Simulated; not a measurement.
Valence configurations of Po3+. Calculated with a radial shooting solver on a logarithmic mesh with Libxc functionals: scalar-relativistic Kohn-Sham, LDA (Slater exchange, Perdew-Wang correlation), spin-polarised, spherical densities, finite nucleus; open shells are filled with parallel spins first (spin-orbit coupling, left out, can overturn this in heavy ions); Fermi nuclear charge, rms radius 5.5628 fm. Energies are relative to [Hg] 6p1; eigenvalues in eV for spin up.

[Hg] 6p1: E (eV) 0.000; moment (Bohr magnetons) 1; e(4f) -202.89; e(5d) -62.364; e(6p) -30.744; e(6s) -44.383
[Xe] 4f13 5d10 6s2 6p2: E (eV) 181.35; moment (Bohr magnetons) 3; e(4f) -225.28; e(5d) -69.859; e(6p) -33.127; e(6s) -47.711
[Xe] 4f14 5d10 6s1.5 6p1.5: E (eV) 6.318; moment (Bohr magnetons) 2; e(4f) -203.77; e(5d) -63.252; e(6p) -31.450; e(6s) -45.210
[Xe] 4f13 5d9.5 6s2 6p2.5: E (eV) 199.77; moment (Bohr magnetons) 4; e(4f) -228.88; e(5d) -72.656; e(6p) -34.146; e(6s) -49.141
[Xe] 4f13.5 5d10 6s2 6p1.5: E (eV) 88.355; moment (Bohr magnetons) 2; e(4f) -214.01; e(5d) -66.091; e(6p) -31.955; e(6s) -46.062
[Xe] 4f13.5 5d10 6p3.5: E (eV) 116.41; moment (Bohr magnetons) 3; e(4f) -217.47; e(5d) -69.257; e(6p) -33.790
[Xe] 4f14 5d10 6s1 6p2: E (eV) 12.313; moment (Bohr magnetons) 3; e(4f) -204.60; e(5d) -64.105; e(6p) -32.101; e(6s) -45.989
[Xe] 4f14 5d9 6s1 6p3: E (eV) 44.841; moment (Bohr magnetons) 5; e(4f) -211.56; e(5d) -69.520; e(6p) -34.084; e(6s) -48.784
[Xe] 4f14 5d9 6s2 6p2: E (eV) 32.661; moment (Bohr magnetons) 3; e(4f) -209.95; e(5d) -67.892; e(6p) -32.886; e(6s) -47.331
[Xe] 4f14 5d9 6p4: E (eV) 62.016; moment (Bohr magnetons) 3; e(4f) -213.40; e(5d) -70.953; e(6p) -34.405

NIST lists [Hg] 6p1 as the ground configuration; this level of theory agrees among the configurations tried. The energies are those of spherical high-spin densities, not of single terms.

Cost: 10 timed runs behind this took 0.21 to 0.24 s of wall time each (median 0.22 s), on one thread (processor not recorded).
